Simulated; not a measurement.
The same ligand exchange along the group O, S, Se.

Program: an electronic-structure code. Geometries: PBE0-D4/def2-TZVP. ΔE: electronic, gas phase. CCSD(T)/CBS adds triple-zeta CCSD(T) − MP2 to the extrapolated MP2 energy (def2 sets, frozen cores). This one scheme is used for every species. Functionals use def2-TZVPP. For Se outer-core shells are correlated without core-valence functions, which leaves a few kJ/mol of doubt a bond. Scalar relativity is left out up to krypton. One conformer a species, not always the lowest.

| reaction | r2SCAN-D4 (eV) | PBE-D4 (eV) | CCSD(T)/CBS(def2) (eV) |
| --- | --- | --- | --- |
| `C[SiH](O)F` + `N[SiH](Cl)Cl` → `C[SiH](F)N[SiH](Cl)Cl` + H₂O | 0.40 | 0.33 | 0.33 |
| `C[SiH](F)S` + `N[SiH](Cl)Cl` → `C[SiH](F)N[SiH](Cl)Cl` + H₂S | -0.08 | -0.03 | -0.14 |
| `C[SiH](F)[SeH]` + `N[SiH](Cl)Cl` → `C[SiH](F)N[SiH](Cl)Cl` + H₂Se | -0.08 | -0.02 | -0.11 |

Largest T1 diagnostic: 0.011, for `C[SiH](F)S`.

Wall-clock times of runs on species here: PBE0-D4/def2-TZVP vibrational analysis (7 runs), 0.8 s to 1.9 min each. They ran on 2 to 4 threads of AMD EPYC 7R13 or Arm Neoverse V2 (where recorded). Some shared hosts; development build.
